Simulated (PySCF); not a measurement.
**Finite-field polarisability of Sc⁺ (scandium, charge +1)**

[Ar] 3d1 4s1, high-spin 3D determinant. All numbers are calculated (PySCF 2.14, the spin-free X2C one-electron Hamiltonian (Gaussian nucleus), in ANO-RCC-VTZP (6s5p3d2f1g, 59 functions)). Frozen: [Ar]. Energy changes in a uniform field (μhartree):

| axis | F (au) | HF | MP2 | CCSD | CCSD(T) |
| --- | --- | --- | --- | --- | --- |
| x | 0.0016 | -95.539 | -93.730 | -94.335 | -94.335 |
| x | 0.0032 | -382.109 | -374.907 | -377.351 | -377.351 |
| z | 0.0016 | -100.323 | -96.459 | -94.965 | -94.965 |
| z | 0.0032 | -401.338 | -385.973 | -380.087 | -380.087 |

By symmetry the remaining axis equals x.

Derive α along x at CCSD(T) from the two fields.

With ΔE = −αF²/2 − γF⁴/24, α = −(16 ΔE(F) − ΔE(2F))/(6F²) = 73.70 bohr³.

And the mean polarisability at each level?

The components xx, yy, zz at CCSD(T) are 73.70, 73.70, 74.18, the third axis being equal by symmetry to one of the two computed. Means: HF 75.89, MP2 73.94, CCSD 73.86, CCSD(T) 73.86 bohr³.

The basis has no added diffuse functions, which lowers α.
